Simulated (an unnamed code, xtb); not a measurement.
One start relaxed at several levels (xtb for GFN2-xTB, else the unnamed code in def2-TZVP; the unnamed code runs restricted): H6O2Si3, drawn as O1[SiH2]O[SiH2][SiH2]1.

```xyz
11

Si     0.2273     0.9367    -1.0391
Si    -1.4024     0.1081     0.1748
O     -0.5379    -0.5906     1.4772
Si     1.0608    -0.8290     0.8582
O      1.6001     0.4965    -0.1153
H      0.2739     0.2946    -2.3610
H      0.1228     2.4001    -1.1331
H     -2.1330    -0.9293    -0.5682
H     -2.2896     1.1735     0.6638
H      1.9874    -0.9981     1.9868
H      1.0904    -2.0625     0.0561
```
Charge 0, spin multiplicity 1.

Bonds are judged by distance (1.2 times the sum of covalent radii, 1.32 for bridging hydrogen, 1.5 where pieces are held stiffly; atoms across a flat four-ring of two O, N, S or halogen bridges, and doubly bridged s-block atoms, are not joined).

| level | first stationary point | lowering from it (kcal/mol) | final structure | point group | O–Si bonds (Å) | Si–Si bonds (Å) | Si–H bonds (Å) | lowest mode (cm⁻¹) | rough cost (core-s, shared machine) |
|---|---|---|---|---|---|---|---|---|---|
| GFN2-xTB | minimum | 0.0 | same bonds | C2v | 1.631 to 1.649 | 2.318 | 1.451 to 1.466 | 126 | - |
| PBE0-D3(BJ) | minimum | 0.0 | same bonds | C2v | 1.647 to 1.665 | 2.360 | 1.480 to 1.486 | 103 | 300 |
